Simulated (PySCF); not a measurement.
ZnFBr, SMILES [F][Zn][Br]. Atoms are numbered in the order given.

```xyz
3

Zn     0.0000     0.0000    -0.8395
F      0.0000     0.0000    -2.5918
Br     0.0000     0.0000     1.3861
```

Coordinates come from a B3LYP-D3(BJ)/def2-TZVP optimisation.

Computed with B3LYP/def2-TZVPD (PySCF).

Atomic charges (e):

| atom | IAO | meta-Löwdin |
|---|---|---|
| Zn1 | 1.41 | 1.33 |
| F2 | -0.79 | -0.76 |
| Br3 | -0.62 | -0.57 |
